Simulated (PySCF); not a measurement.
Ranking problems on computed properties.

Each SMILES stands for a single optimised conformer of the isolated species (atoms past krypton carry core potentials, spin–orbit coupling is left out); the electronic structure was computed with PySCF and density fitting.

The conformers computed, where there is a choice (atom-mapped SMILES and torsion angles):
- `[CH3:1][CH2:2]/[CH:3]=[CH:4]\[SiH2:5][NH:6][SiH2:7][CH3:8]`: C1–C2–C3–C4 -122°, C3–C4–Si5–N6 145°, C4–Si5–N6–Si7 117°, Si5–N6–Si7–C8 -110°
- `[CH2:1]=[CH:2][PH:3][CH3:4]`: C1–C2–P3–C4 118°
- `[BH2:1][CH2:2][B:3]([CH3:4])[Cl:5]`: B1–C2–B3–C4 87°
- `[CH3:1]/[CH:2]=[N:3]\[SiH2:4][OH:5]`: C2–N3–Si4–O5 -137°, H–O5–Si4–N3 -40°

The conformers of `C=C[C@H]1CBCCC1` aren't listed.

Question: Rank by HOMO energy, lowest first (CAM-B3LYP/def2-SVPD at PBE0-D3(BJ)/def2-SVP geometries).
A. `C(C)/C=C\[SiH2]N[SiH2]C`
B. `C=CPC`
C. `C#[N]->[Mo](<-[C-]#[O+])(<-[C-]#[O+])(<-[C-]#[O+])(<-[C-]#[O+])<-[C-]#[O+]`
D. `C(=N[Si@@H](C)F)=O`
E. `BCB(C)Cl`
F. `C=C[C@H]1CBCCC1`

Answer: D (-10.16 eV), E (-9.85 eV), F (-8.63 eV), A (-8.45 eV), B (-7.86 eV), C (-7.47 eV).

By how much do the two ends of that ranking differ?

By 2.69 eV, between `C#[N]->[Mo](<-[C-]#[O+])(<-[C-]#[O+])(<-[C-]#[O+])(<-[C-]#[O+])<-[C-]#[O+]` and `C[Si@@H](F)N=C=O`.

Question: Rank by lowest singlet excitation, highest first (TDDFT CAM-B3LYP/def2-SVPD at PBE0-D3(BJ)/def2-SVP geometries).
A. `[NH]=[Mo](=[NH])([NH2])[NH2]`
B. `N([SiH2]C)[SiH2]/C=C\CC`
C. `C/C=N\[SiH2]O`
D. `C[Si@@H](F)N=C=O`
E. `C=CPC`
F. `C#[N]->[Mo](<-[C-]#[O+])(<-[C-]#[O+])(<-[C-]#[O+])(<-[C-]#[O+])<-[C-]#[O+]`

Answer: D (7.10 eV), B (6.06 eV), E (5.67 eV), A (4.51 eV), C (4.22 eV), F (3.47 eV).

Question: Rank by static isotropic polarisability, lowest first (CAM-B3LYP/def2-SVPD at PBE0-D3(BJ)/def2-SVP geometries).
A. `C#[N]->[Mo](<-[C-]#[O+])(<-[C-]#[O+])(<-[C-]#[O+])(<-[C-]#[O+])<-[C-]#[O+]`
B. `C[Si@@H](F)N=C=O`
C. `C=C[C@H]1CBCCC1`
D. `C/C=N\[SiH2]O`
E. `CC/C=C\[SiH2]N[SiH2]C`
F. `[NH]=[Mo](=[NH])([NH2])[NH2]`

Answer: B (58.1 au), D (64.0 au), F (77.2 au), C (94.4 au), E (124.9 au), A (150.0 au).

Question: Rank by HOMO–LUMO gap, lowest first (CAM-B3LYP/def2-SVPD at PBE0-D3(BJ)/def2-SVP geometries).
A. `C[Si@@H](F)N=C=O`
B. `C=CPC`
C. `CC/C=C\[SiH2]N[SiH2]C`
D. `C#[N]->[Mo](<-[C-]#[O+])(<-[C-]#[O+])(<-[C-]#[O+])(<-[C-]#[O+])<-[C-]#[O+]`
E. `C/C=N\[SiH2]O`
F. `[NH]=[Mo](=[NH])([NH2])[NH2]`
G. `C=C[C@H]1CBCCC1`

Answer: D (6.76 eV), F (8.18 eV), B (8.66 eV), E (8.80 eV), G (8.96 eV), C (9.13 eV), A (11.04 eV).

By how much do the two ends of that ranking differ?

By 4.28 eV, between `C[Si@@H](F)N=C=O` and `C#[N]->[Mo](<-[C-]#[O+])(<-[C-]#[O+])(<-[C-]#[O+])(<-[C-]#[O+])<-[C-]#[O+]`.

Question: Rank by vertical ionisation energy, lowest first (ΔSCF CAM-B3LYP/def2-SVPD at PBE0-D3(BJ)/def2-SVP geometries).
A. `C#[N]->[Mo](<-[C-]#[O+])(<-[C-]#[O+])(<-[C-]#[O+])(<-[C-]#[O+])<-[C-]#[O+]`
B. `C=CPC`
C. `BCB(C)Cl`
D. `C(=N[Si@H](F)C)=O`

Answer: A (7.79 eV), B (8.73 eV), C (10.77 eV), D (11.09 eV).

Give the two extremes of that set in kJ/mol.

`C#[N]->[Mo](<-[C-]#[O+])(<-[C-]#[O+])(<-[C-]#[O+])(<-[C-]#[O+])<-[C-]#[O+]`: 752 kJ/mol; `C[Si@@H](F)N=C=O`: 1070 kJ/mol.

Question: Rank by dipole moment, lowest first (CAM-B3LYP/def2-SVPD at PBE0-D3(BJ)/def2-SVP geometries).
A. `O=C=N[Si@@H](C)F`
B. `N(=C/C)/[SiH2]O`
C. `C=CPC`
D. `CC/C=C\[SiH2]N[SiH2]C`
E. `C#[N]->[Mo](<-[C-]#[O+])(<-[C-]#[O+])(<-[C-]#[O+])(<-[C-]#[O+])<-[C-]#[O+]`

Answer: C (1.17 D), D (1.55 D), B (2.60 D), A (2.76 D), E (6.39 D).

Run times: 8 timed runs behind this (TDDFT CAM-B3LYP/def2-SVPD; inputs of 10 to 23 atoms) took 17 s to 18 min of wall time each (median 2 min), on one thread of various AMD EPYC, Arm Neoverse and Intel Xeon processors (where recorded). Some hosts were shared with other jobs.
